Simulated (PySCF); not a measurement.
A PySCF script (with the pyscf-properties extension) for the NMR shieldings of `O=C1C[CH2][GeH2][CH2][C@@H]1C(F)F`, C$_{6}$H$_{10}$F$_{2}$GeO, on a GFN2-xTB geometry:

```python
import basis_set_exchange as bse
import numpy as np
from pyscf import gto, dft
from pyscf.prop import nmr

atoms = """
O    -0.363478    2.599492   -0.003288
C    -0.035200    1.478495    0.298434
C     1.402075    1.068903    0.445930
C     1.783545    0.010859   -0.597000
Ge    0.777076   -1.652596   -0.210529
C    -0.657365   -0.957110    0.968802
C    -1.120297    0.417628    0.508258
C    -1.872393    0.316090   -0.814651
F    -2.954591   -0.484784   -0.706083
F    -1.079614   -0.267497   -1.756526
H     1.559643    0.667250    1.450652
H     2.018310    1.963728    0.328362
H     2.858758   -0.154835   -0.548843
H     1.558449    0.382526   -1.595316
H     1.625242   -2.592665    0.613692
H     0.316366   -2.417091   -1.410049
H    -0.266562   -0.881229    1.985109
H    -1.519772   -1.621775    1.015078
H    -1.837448    0.841842    1.224263
H    -2.197892    1.293448   -1.199331
"""
names = dict.fromkeys(["O", "C", "Ge", "F", "H"], "pcSseg-1")
basis = {el: gto.basis.parse(bse.get_basis(n, elements=[el], fmt="nwchem")) for el, n in names.items()}
mol = gto.M(atom=atoms, basis=basis, charge=0, verbose=0)
mf = dft.RKS(mol, xc="PBE0")
mf.grids.level = 2
mf.grids.alignment = dft.numint.BLKSIZE   # the property module wants whole blocks of grid points
mf.conv_tol = 1e-9
mf.kernel()

calc = nmr.RKS(mf)   # GIAO
C = mf.mo_coeff
Co = C[:, mf.mo_occ > 0]
resp = mf.gen_response(singlet=True, hermi=2)
def vind(x):   # induced exchange potential for any number of trial vectors
    d = np.einsum("pi,xij,qj->xpq", C, 2 * x.reshape(-1, C.shape[1], Co.shape[1]), Co, optimize=True)
    return np.einsum("xpq,pi,qj->xij", resp(d - d.transpose(0, 2, 1)), C, Co, optimize=True).ravel()
mo1, _ = nmr.rhf.solve_mo1(calc, with_cphf=vind)
sigma = calc.kernel(mo1)
for i, s in enumerate(sigma):   # ppm
    w = np.linalg.eigvalsh((s + s.T) / 2)
    print("%2d %-2s iso %8.1f  s11 %8.1f  s22 %8.1f  s33 %8.1f" % (i, mol.atom_pure_symbol(i), w.mean(), *w))
```

Task: Give the expected output.

Result: 
```
 0 O  iso   -344.2  s11   -937.1  s22   -432.6  s33    337.0
 1 C  iso    -29.7  s11   -118.8  s22    -68.0  s33     97.6
 2 C  iso    145.4  s11    129.7  s22    138.1  s33    168.4
 3 C  iso    180.5  s11    174.0  s22    179.1  s33    188.6
 4 Ge iso   1482.8  s11   1428.0  s22   1469.0  s33   1551.4
 5 C  iso    183.5  s11    177.1  s22    179.5  s33    194.0
 6 C  iso    131.4  s11    115.3  s22    133.1  s33    145.7
 7 C  iso     61.3  s11     48.4  s22     61.2  s33     74.1
 8 F  iso    312.8  s11    201.0  s22    325.6  s33    411.8
 9 F  iso    309.4  s11    216.6  s22    315.6  s33    396.0
10 H  iso     29.1  s11     25.0  s22     28.3  s33     33.9
11 H  iso     28.9  s11     24.2  s22     27.0  s33     35.5
12 H  iso     30.3  s11     24.5  s22     27.7  s33     38.7
13 H  iso     30.7  s11     26.6  s22     27.8  s33     37.7
14 H  iso     27.7  s11     21.2  s22     21.6  s33     40.1
15 H  iso     27.5  s11     20.3  s22     23.1  s33     39.0
16 H  iso     30.4  s11     25.7  s22     27.3  s33     38.3
17 H  iso     30.0  s11     24.7  s22     27.8  s33     37.6
18 H  iso     28.7  s11     24.5  s22     27.2  s33     34.3
19 H  iso     25.3  s11     22.2  s22     24.1  s33     29.5
```

These numbers come from an equivalent density-fitted implementation of the same equations, which agrees with the script to about 0.01 ppm for H and up to a few tenths of a ppm for heavy atoms, so last digits may differ.

Relativistic effects, spin–orbit coupling among them, are left out; they matter for Ge and for the light atoms bonded to it.

Size and cost of the density-fitted run: 244 basis functions, 66 s wall time on 1 thread of an Arm Neoverse V1, shared host; peak memory 1.2 GiB.
